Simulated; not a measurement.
Consider the substitution at a C–C bond: `COC(=O)c1ccco1` + H–F → `Fc1ccco1` + `COC=O`.

Computed with an electronic-structure code on PBE0-D4/def2-TZVP structures; ΔE is electronic, products minus reactants. CCSD(T)/CBS is the MP2 limit (def2-TZVPP, def2-QZVPP) plus CCSD(T) − MP2 in def2-TZVPP, frozen cores. This one scheme is used for every species. DFT in def2-TZVPP. HSE06 is defined as in plane-wave codes. Each species was taken in one conformer, which may not be the lowest.

Is it downhill or uphill in electronic energy at CCSD(T)/CBS, and by how much? (Estimate.)

The calculation gave: Uphill: ΔE = +85.3 kJ/mol.

What do these levels give: revPBE-D4, r2SCAN0-D4, BHLYP-D4, r2SCANh, r2SCAN0, HSE06, BHLYP, RPA@PBE/def2-TZVPP, MP2/def2-TZVPP, HF/def2-QZVPP, SCS-MP2/def2-QZVPP, MP2/CBS(def2)? (Best estimate.)

The calculation gave: revPBE-D4 81.9, r2SCAN0-D4 78.1, BHLYP-D4 74.8, r2SCANh 75.0, r2SCAN0 75.1, HSE06 71.8, BHLYP 66.0, RPA@PBE/def2-TZVPP 74.5, MP2/def2-TZVPP 94.6, HF/def2-QZVPP 55.0, SCS-MP2/def2-QZVPP 85.6, MP2/CBS(def2) 99.3 kJ/mol.

What do rigid-rotor, harmonic-oscillator terms from PBE0-D4/def2-TZVP frequencies (298.15 K, 1 bar) make of the CCSD(T)/CBS value? (Estimate.)

The calculation gave: ΔZPE = +4.5 kJ/mol, ΔH = +85.9 kJ/mol, ΔS = 28 J/(mol·K), ΔG = +77.4 kJ/mol.

Largest T1 diagnostic among the species: 0.015.

From BLYP to BHLYP (50 % exact exchange), in def2-TZVPP and without D4, ΔE moves by +4.3 kJ/mol. Leaving LDA and LC-ωPBE aside and taking each functional with its dispersion term where it has one, the values, not all of them listed here, spread over 13.7 kJ/mol, from ωB97X-V to revPBE-D4. LDA lies +7.6 kJ/mol from PBE without D4.

Wall times of runs on species here (2 to 15 atoms): CCSD(T)/def2-QZVPP single point, 0.75 s on 2 threads; PBE0-D4/def2-TZVP vibrational analysis (4 runs), 1.2 s to 3 min each on 2 to 4 threads, plus one NVIDIA H100 GPU for one of the runs. They ran on AMD EPYC 7R13 or Arm Neoverse N1 (where recorded). Some hosts and some GPUs were shared with other jobs. The program was a development build.
